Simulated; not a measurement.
Input (B3LYP-D3(BJ)/def2-TZVP):

Input:
```yaml
crystal:
  periodic: [false, false, false]
  atoms:
    - {symbol: C, position_ang: [1.26199565, 0.22149053, 0.07087413]}
    - {symbol: C, position_ang: [-0.20643760, 0.39586867, 0.22745525]}
    - {symbol: C, position_ang: [-1.32986841, 0.99629225, 0.61906935]}
    - {symbol: C, position_ang: [-1.39421202, -0.37659303, -0.17527188]}
    - {symbol: H, position_ang: [1.61811413, -0.70203443, 0.55701310]}
    - {symbol: H, position_ang: [1.55489593, 0.15724685, -0.99019348]}
    - {symbol: H, position_ang: [1.81145446, 1.06200363, 0.51551117]}
    - {symbol: H, position_ang: [-1.64191567, -1.33088269, 0.33278713]}
    - {symbol: H, position_ang: [-1.70212258, -0.41743574, -1.24005326]}
basis:
  gaussian:
    orbitals: def2-TZVP
hamiltonian:
  xc: b3lyp
  dispersion: d3bj
total_charge: -1
relax: {f_tol: 0.002, max_steps: 150}
```

Output:

```
Functional definition: B3LYP
integrals: 0.05 GiB planned
940 factors; their error is unknown
mean field: 0.59 GiB planned
mean field evaluation 1: about -4222.5488 eV, gradient 4.5e1 eV
mean field evaluation 2: about -4213.6474 eV, gradient 6.9e1 eV
mean field evaluation 4: about -4227.7296 eV, gradient 6.5e0 eV
mean field evaluation 8: about -4227.8181 eV, gradient 4.9e-1 eV
mean field evaluation 16: about -4227.8185 eV, gradient 3.2e-5 eV
mean field -4227.81846226 eV, -155.3694627697 hartree, gradient 3.2e-5 eV, S^2 0.000000; 0 other end points of the search recorded, 0 dependent functions left out
the calculation of the forces begins
reference -4227.81870088 eV, -155.3694715388 hartree; 15, 15 occupied and 139, 139 virtual orbitals, 940 factors
relax step   1: F+E_penalty+E_count = -4228.06865207 eV  Δ(F+E_penalty+E_count) = +0.000e0 eV  max|allowed force component| = 8.345e-1 eV/Å  Δτ_max = 0.0000 Å  (29 SCF iters, accepted)
these checks for a lower state are left out or cut short: starts, cluster_reference, orbital_swaps, neighbouring_geometries, increment
integrals: 0.05 GiB planned
940 factors; their error is unknown
mean field: 0.60 GiB planned
mean field -4227.86988086 eV, -155.3713523686 hartree, gradient 2.5e-5 eV, S^2 0.000000; 0 other end points of the search recorded, 0 dependent functions left out
the calculation of the forces begins
reference -4227.87011891 eV, -155.3713611165 hartree; 15, 15 occupied and 139, 139 virtual orbitals, 940 factors
relax step   2: F+E_penalty+E_count = -4228.11960394 eV  Δ(F+E_penalty+E_count) = -5.095e-2 eV  max|allowed force component| = 5.358e-1 eV/Å  Δτ_max = 0.0565 Å  (31 SCF iters, accepted)
these checks for a lower state are left out or cut short: starts, cluster_reference, orbital_swaps, neighbouring_geometries, increment
integrals: 0.05 GiB planned
940 factors; their error is unknown
mean field: 0.60 GiB planned
mean field -4227.89738858 eV, -155.3723632585 hartree, gradient 2.3e-5 eV, S^2 0.000000; 0 other end points of the search recorded, 0 dependent functions left out
the calculation of the forces begins
reference -4227.89762666 eV, -155.3723720078 hartree; 15, 15 occupied and 139, 139 virtual orbitals, 940 factors
relax step   3: F+E_penalty+E_count = -4228.14712733 eV  Δ(F+E_penalty+E_count) = -2.752e-2 eV  max|allowed force component| = 2.447e-1 eV/Å  Δτ_max = 0.0433 Å  (31 SCF iters, accepted)
these checks for a lower state are left out or cut short: starts, cluster_reference, orbital_swaps, neighbouring_geometries, increment
integrals: 0.05 GiB planned
940 factors; their error is unknown
mean field: 0.59 GiB planned
mean field evaluation 32: about -4227.8932 eV, gradient 2.8e0 eV
mean field -4227.90423574 eV, -155.3726148869 hartree, gradient 2.2e-5 eV, S^2 0.000000; 0 other end points of the search recorded, 0 dependent functions left out
the calculation of the forces begins
reference -4227.90447448 eV, -155.3726236606 hartree; 15, 15 occupied and 139, 139 virtual orbitals, 940 factors
relax step   4: F+E_penalty+E_count = -4228.15350193 eV  Δ(F+E_penalty+E_count) = -6.375e-3 eV  max|allowed force component| = 1.528e-1 eV/Å  Δτ_max = 0.0285 Å  (31 SCF iters, accepted)
these checks for a lower state are left out or cut short: starts, cluster_reference, orbital_swaps, neighbouring_geometries, increment
integrals: 0.05 GiB planned
940 factors; their error is unknown
mean field: 0.60 GiB planned
mean field -4227.90485321 eV, -155.3726375787 hartree, gradient 2.1e-5 eV, S^2 0.000000; 0 other end points of the search recorded, 0 dependent functions left out
the calculation of the forces begins
reference -4227.90509164 eV, -155.3726463406 hartree; 15, 15 occupied and 139, 139 virtual orbitals, 940 factors
relax step   5: F+E_penalty+E_count = -4228.15430333 eV  Δ(F+E_penalty+E_count) = -8.014e-4 eV  max|allowed force component| = 3.966e-2 eV/Å  Δτ_max = 0.0137 Å  (31 SCF iters, accepted)
these checks for a lower state are left out or cut short: starts, cluster_reference, orbital_swaps, neighbouring_geometries, increment
integrals: 0.05 GiB planned
940 factors; their error is unknown
mean field: 0.60 GiB planned
mean field -4227.90500799 eV, -155.3726432668 hartree, gradient 2.2e-5 eV, S^2 0.000000; 0 other end points of the search recorded, 0 dependent functions left out
the calculation of the forces begins
reference -4227.90524640 eV, -155.3726520282 hartree; 15, 15 occupied and 139, 139 virtual orbitals, 940 factors
relax step   6: F+E_penalty+E_count = -4228.15448199 eV  Δ(F+E_penalty+E_count) = -1.787e-4 eV  max|allowed force component| = 3.562e-3 eV/Å  Δτ_max = 0.0087 Å  (33 SCF iters, accepted)
these checks for a lower state are left out or cut short: starts, cluster_reference, orbital_swaps, neighbouring_geometries, increment
integrals: 0.05 GiB planned
940 factors; their error is unknown
mean field: 0.60 GiB planned
mean field -4227.90500867 eV, -155.3726432919 hartree, gradient 2.2e-5 eV, S^2 0.000000; 0 other end points of the search recorded, 0 dependent functions left out
the calculation of the forces begins
reference -4227.90524707 eV, -155.3726520529 hartree; 15, 15 occupied and 139, 139 virtual orbitals, 940 factors
relax step   7: F+E_penalty+E_count = -4228.15448727 eV  Δ(F+E_penalty+E_count) = -5.290e-6 eV  max|allowed force component| = 3.744e-4 eV/Å  Δτ_max = 0.0025 Å  (33 SCF iters, accepted)
integrals: 0.05 GiB planned
940 factors; their error is unknown
mean field: 0.60 GiB planned
mean field evaluation 64: about -4227.9050 eV, gradient 7.4e-3 eV
mean field -4227.90500867 eV, -155.3726432919 hartree, gradient 2.2e-5 eV, S^2 0.000000; 1 other end points of the search recorded, 0 dependent functions left out
the calculation of the forces begins
reference -4227.90524707 eV, -155.3726520529 hartree; 15, 15 occupied and 139, 139 virtual orbitals, 940 factors
Total energy: -4228.15472567 eV, -155.3818202223 hartree
Atom 0 at     1.281672     0.227445     0.073041 Å, force    -0.000374     0.000082     0.000054 eV/Å
Atom 1 at    -0.195088     0.309768     0.174225 Å, force     0.000330    -0.000348    -0.000176 eV/Å
Atom 2 at    -1.229543     0.996556     0.603757 Å, force    -0.000237    -0.000046    -0.000087 eV/Å
Atom 3 at    -1.404849    -0.421076    -0.198324 Å, force    -0.000003     0.000284     0.000021 eV/Å
Atom 4 at     1.680466    -0.678318     0.554231 Å, force     0.000071     0.000035     0.000160 eV/Å
Atom 5 at     1.624469     0.193584    -0.972114 Å, force     0.000073    -0.000030     0.000043 eV/Å
Atom 6 at     1.754721     1.095947     0.551782 Å, force     0.000067    -0.000052    -0.000117 eV/Å
Atom 7 at    -1.741123    -1.309383     0.355145 Å, force     0.000206    -0.000109    -0.000026 eV/Å
Atom 8 at    -1.798821    -0.408566    -1.224552 Å, force    -0.000133     0.000185     0.000128 eV/Å
Dipole moment:     0.867572    -0.489111    -0.310764 e Å
```

It need not be the lowest isomer of its formula. Whether it binds its extra electron was not tested at this geometry.
